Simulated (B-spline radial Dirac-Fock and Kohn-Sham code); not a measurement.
## Es⁴⁺: N6-O45O45 lines in intermediate coupling

System: the Es⁴⁺ ion, configuration [Rn] 5f9.

Input file task.json (cfg lists n, l and occupation; rrms is the nuclear radius in fm):

```json
{"items": [{
  "Z": 99,
  "q": 4,
  "cfg": [[1, 0, 2], [2, 0, 2], [2, 1, 6], [3, 0, 2], [3, 1, 6], [3, 2, 10], [4, 0, 2], [4, 1, 6], [4, 2, 10], [4, 3, 14], [5, 0, 2], [5, 1, 6], [5, 2, 10], [5, 3, 9], [6, 0, 2], [6, 1, 6]],
  "A": 252,
  "rrms": 5.8505,
  "do": ["binding", "quiet", "double"]
}]}
```

Command: `python xray_run.py task.json out`

Method: relaxed Dirac-Fock hole states (ΔSCF) with Breit and QED corrections and a finite nucleus. Computed with an atomic code on a B-spline grid. The two-hole levels come from diagonalising the Coulomb interaction among the jj configurations; intensities are independent-particle Coulomb rates. Kinetic energies are from the vacuum level. Correlation and solid-state effects are left out. Open outer shells are spectators and are not coupled to the holes.

| kinetic energy (eV) | J | leading jj holes (weight) | leading LS term (weight) | intensity (%) |
| --- | --- | --- | --- | --- |
| 189.5 | 0 | O4O4 (0.98) | ¹S0 (0.55) | 5.0 |
| 195.6 | 2 | O4O4 (0.99) | ³F2 (0.57) | 20.9 |
| 206.6 | 4 | O4O5 (0.99) | ¹G4 (0.88) | 49.0 |
| 207.1 | 1 | O4O5 (1.00) | ³P1 (1.00) | 0.4 |
| 208.2 | 2 | O4O5 (0.99) | ³P2 (0.51) | 2.7 |
| 210.4 | 3 | O4O5 (1.00) | ³F3 (1.00) | 9.0 |
| 216.7 | 0 | O5O5 (0.98) | ³P0 (0.55) | 0.5 |
| 221.4 | 2 | O5O5 (1.00) | ¹D2 (0.49) | 7.6 |
| 223.5 | 4 | O5O5 (0.99) | ³F4 (0.88) | 4.9 |

The strongest line, by its leading LS label ¹G4, lies at 206.6 eV. The mean weight of the leading component is 0.99 in jj and 0.71 in LS coupling, so jj labels describe these levels better.
